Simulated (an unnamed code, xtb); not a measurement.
One start relaxed at several levels (xtb for GFN2-xTB, else the unnamed code in def2-TZVP; the unnamed code runs unrestricted): Al(Me)Cl, ligands placed rigidly round Al1: linear, second arrangement.

```xyz
6

Al     0.3729     0.7927     0.8345
C     -0.2523    -0.5327    -0.5606
H     -0.7637    -1.3917    -0.1134
H      0.5854    -0.9312    -1.1405
H     -0.9481    -0.0716    -1.2666
Cl     1.0059     2.1344     2.2467
```
Charge 0, spin multiplicity 2.

The start has about C3v symmetry, which a relaxation tends to keep; saddle points are then followed down their imaginary modes, and whether a run stops on one can hang on numerical noise. Bonds are judged by distance (1.2 times the sum of covalent radii, 1.32 for bridging hydrogen, 1.5 where pieces are held stiffly; atoms across a flat four-ring of two O, N, S or halogen bridges, and doubly bridged s-block atoms, are not joined).

The multiplicity alone is fixed; the levels may sit in different spatial states.

```
level                     first stationary point  lowering from it (kcal/mol)         final structure  point group  Al–C bonds (Å)  Al–Cl bonds (Å)   C–H bonds (Å)  lowest mode (cm⁻¹)  rough cost (core-s, shared machine)
------------  ----------------------------------  ---------------------------  ----------------------  -----------  --------------  ---------------  --------------  ------------------  -----------------------------------
GFN2-xTB      saddle of order 2, 112i, 112i cm⁻¹                          3.8  same bonds, bent, 125°           Cs           2.023            2.050  1.093 to 1.095                  58                                    -
PBE                                      minimum                          0.0  same bonds, bent, 116°           Cs           1.980            2.140  1.098 to 1.102                  58                                  200
B3LYP (VWN5)                             minimum                          0.0  same bonds, bent, 116°           Cs               ?                ?               ?                  62                                  200
```

### Question
Estimate the withheld B3LYP (VWN5) entries.

### Answer

- B3LYP (VWN5), Al–C bonds (Å): 1.976
- B3LYP (VWN5), Al–Cl bonds (Å): 2.137
- B3LYP (VWN5), C–H bonds (Å): 1.090 to 1.094

GFN2-xTB: This xTB method has no spin polarisation; the multiplicity only sets the occupations.
PBE, B3LYP (VWN5): At the end point <S²> = 0.75.
